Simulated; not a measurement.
Computed order of ionisation of copernicium. At each step one electron was removed from each of the four highest sub-shells of the ion before, moves of one valence electron (up to charge 6) and the configuration listed by NIST were tried, and the lowest configuration was kept. Level of theory: scalar-relativistic Kohn-Sham, PBEsol, spin-polarised, spherical densities, finite nucleus; Fermi nuclear charge, rms radius of each element as measured or else 0.836 A^(1/3) + 0.57 fm (a radial shooting solver on a logarithmic mesh with Libxc functionals). Open shells are filled with parallel spins first.

species  lowest configuration found  margin to the next tried (eV)  IE (eV)
Cn               [Rn] 5f14 6d10 7s2                          8.131   13.091
Cn+               [Rn] 5f14 6d9 7s2                          0.194   22.618
Cn2+              [Rn] 5f14 6d9 7s1                          1.155   32.917
Cn3+                  [Rn] 5f14 6d9                          0.951   45.117
Cn4+                  [Rn] 5f14 6d8                          1.914   57.954
Cn5+                  [Rn] 5f14 6d7                          2.876   71.338
Cn6+                  [Rn] 5f14 6d6                          3.800   85.170
Cn7+                  [Rn] 5f14 6d5                         60.201   104.17
Cn8+                  [Rn] 5f14 6d4                         56.928   119.50
Cn9+                  [Rn] 5f14 6d3                         58.837   135.20
Cn10+                 [Rn] 5f14 6d2                         60.877   151.22
Cn11+                 [Rn] 5f14 6d1                         63.075   167.49
Cn12+                     [Rn] 5f14                         65.464   252.03
Cn13+                 [Hg] 5f14 6p5                         25.011   272.07

Open shells are spherical and high-spin; term and fine-structure splittings are not resolved. Spin-orbit splitting is averaged out at the scalar-relativistic level.

Time and hardware: 15 timed runs behind this needed 0.48 to 5.7 s of wall time each (median 0.52 s), on one thread (processor not recorded).
